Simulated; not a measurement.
Initial-state core-level shifts of neutral neptunium when its valence configuration changes from [Rn] 5f4 6d1 7s2. Calculated with a radial shooting solver on a logarithmic mesh with Libxc functionals: scalar-relativistic Kohn-Sham, LDA (Slater exchange, Perdew-Wang correlation), spin-polarised, spherical densities, finite nucleus; open shells are filled with parallel spins first (spin-orbit coupling, left out, can overturn this in heavy ions); Fermi nuclear charge, rms radius 5.7436 fm. Shifts are changes of the shell-averaged eigenvalues in eV (positive: less bound); the change of the density at the nucleus, which sets a Mossbauer isomer shift, is in e/bohr^3, on a base of 7.433e+06.

valence              1s      4s      4d      5p  density at nucleus
5f3 6d2 7s2      -4.496  -5.027  -5.009  -4.787              +129.0
5f5 7s2          +4.033  +4.475  +4.464  +4.333              -114.2
5f5 6d2          +4.985  +5.424  +5.419  +5.335              -394.2
5f5 6d1 7s1      +4.642  +5.071  +5.063  +4.960              -251.1
5f4 6d2 7s1      +0.983  +0.987  +0.989  +1.008              -160.4
5f7              +7.088  +7.979  +7.967  +7.814              -467.2
5f4 6d1 7s1 7p1  -1.293  -1.293  -1.293  -1.289              -140.6
5f4.5 6d0.5 7s2  +2.088  +2.322  +2.316  +2.239               -59.4
5f4 6d1.5 7s1.5  +0.495  +0.497  +0.498  +0.508               -84.6

Time and hardware: 10 timed runs behind this took 0.35 to 2.8 s of wall time each (median 0.37 s), on one thread (processor not recorded).
